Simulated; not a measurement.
Values are calculated unless marked as measured or tabulated.
U10+, 82 electrons, occupied as [Hg] 6p2.

Code: a radial shooting solver on a logarithmic mesh with Libxc functionals. Model: non-relativistic Kohn-Sham, PBE, spin-polarised, spherical densities, point nucleus; open shells are filled with parallel spins first (spin-orbit coupling, left out, can overturn this in heavy ions); relativity is left out, which matters for an element this heavy.

Energy parts (eV):
total: -697830.99
kinetic: 697699.16
electron-nucleus: -1643360.43
Hartree: 259524.08
exchange-correlation: -11693.80

Orbitals (lengths in bohr, moments of r in powers of bohr):
| orbital | occ. | eigenvalue (eV) | <r^4> | <1/r> |
|---|---|---|---|---|
| 1s up | 1 | -100599.5 | 3.278e-07 | 91.44 |
| 1s down | 1 | -100599.4 | 3.278e-07 | 91.44 |
| 2s up | 1 | -17564.63 | 0.00005132 | 21.68 |
| 2s down | 1 | -17564.58 | 0.00005132 | 21.68 |
| 2p up | 3 | -16997.66 | 0.00003181 | 21.73 |
| 2p down | 3 | -16997.56 | 0.00003181 | 21.73 |
| 3s up | 1 | -4533.742 | 0.001651 | 8.536 |
| 3s down | 1 | -4533.674 | 0.001651 | 8.536 |
| 3p up | 3 | -4256.680 | 0.001432 | 8.500 |
| 3p down | 3 | -4256.595 | 0.001432 | 8.500 |
| 3d up | 5 | -3739.127 | 0.0009149 | 8.451 |
| 3d down | 5 | -3739.046 | 0.0009149 | 8.451 |
| 4s up | 1 | -1250.310 | 0.03196 | 3.865 |
| 4s down | 1 | -1250.186 | 0.03195 | 3.865 |
| 4p up | 3 | -1122.540 | 0.03289 | 3.788 |
| 4p down | 3 | -1122.405 | 0.03288 | 3.789 |
| 4d up | 5 | -884.4400 | 0.03425 | 3.638 |
| 4d down | 5 | -884.3003 | 0.03424 | 3.638 |
| 4f up | 7 | -555.0056 | 0.03514 | 3.401 |
| 4f down | 7 | -554.8665 | 0.03512 | 3.402 |
| 5s up | 1 | -382.4384 | 0.5432 | 1.807 |
| 5s down | 1 | -382.0964 | 0.5411 | 1.807 |
| 5p up | 3 | -332.5776 | 0.6486 | 1.722 |
| 5p down | 3 | -332.2082 | 0.6445 | 1.723 |
| 5d up | 5 | -244.9702 | 0.9951 | 1.539 |
| 5d down | 5 | -244.4652 | 0.9800 | 1.542 |
| 6s up | 1 | -157.1292 | 7.789 | 0.8877 |
| 6s down | 1 | -154.6179 | 7.789 | 0.8910 |
| 6p up | 2 | -139.3974 | 10.02 | 0.8328 |
| 6p down | 0 | -136.8323 | 10.10 | 0.8333 |

The highest occupied level is 6p up at -139.40 eV. The electron density at the nucleus is 5.622e+05 e/bohr^3. The spin density at the nucleus is -1.684 e/bohr^3 (1s -0.337, 2s 0.048, 3s 0.084, 4s -0.013, 5s -0.021, 6s -1.444). The density falls to 0.001 e/bohr^3 at r = 2.85 bohr. Virial ratio -V/T = 2.00019.

Run time: the calculation behind this took 0.25 s (wall time) on one thread (processor not recorded).
